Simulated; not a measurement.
Trial structure: C3H12Si2 (intended: SMILES CC(C)([SiH3])[SiH3]), positions of C1 and Si4 exchanged.

```xyz
17

C     -1.5116     0.9840    -0.1252
C     -0.0011    -0.1306     0.0052
C      0.0632    -1.0562    -1.2164
Si    -0.0796    -0.9559     1.2958
Si     1.5275     0.9661     0.0482
H     -0.9849    -1.6008     1.2922
H     -0.1265    -0.2923     2.1866
H      0.8126    -1.6114     1.3948
H      0.1203    -0.4657    -2.1567
H     -0.8396    -1.7029    -1.2640
H      0.9579    -1.7135    -1.1614
H     -2.7278     0.1585    -0.1614
H     -1.5654     1.8804     1.0394
H     -1.4292     1.7847    -1.3560
H      1.4590     1.8625     1.2120
H      2.7301     0.1262     0.1501
H      1.5952     1.7668    -1.1834
```
Charge 0, spin multiplicity 1.

Problem. Describe the outcome of relaxing it with PBE-D3(BJ)/def2-TZVP, restricted.

Solution. After 8 energy evaluations the energy has fallen by 13.51 eV and it is the intended molecule with like atoms exchanged. Against the start: Newly counted as bonds: C1–C2 (1.88 → 1.54 Å), C1–H12 (1.47 → 1.10 Å), C1–H13 (1.47 → 1.10 Å), C1–H14 (1.47 → 1.10 Å). The end point (C2v): minimum.

Final geometry:
```xyz
17

C     -1.3272     0.9032    -0.1819
C     -0.0811    -0.0023    -0.0903
C     -0.0075    -0.9444    -1.3103
Si    -0.1736    -1.0377     1.4946
Si     1.4755     1.0781    -0.0389
H     -1.4056    -1.8920     1.4513
H     -0.2467    -0.1581     2.7038
H      1.0210    -1.9313     1.6185
H      0.0436    -0.3695    -2.2502
H     -0.9035    -1.5847    -1.3689
H      0.8719    -1.6049    -1.2759
H     -2.2507     0.3012    -0.2173
H     -1.4095     1.5889     0.6747
H     -1.3031     1.5159    -1.0986
H      1.4412     2.0082     1.1336
H      2.7084     0.2336     0.0499
H      1.5470     1.8957    -1.2942
```

Another start of this set ends 1.16 eV lower at this level (C[Si](C)(C)[SiH3]; C3v). Bonds are judged by distance (1.2 times the sum of covalent radii, 1.32 for bridging hydrogen, 1.5 where pieces are held stiffly; atoms across a flat four-ring of two O, N, S or halogen bridges, and doubly bridged s-block atoms, are not joined).
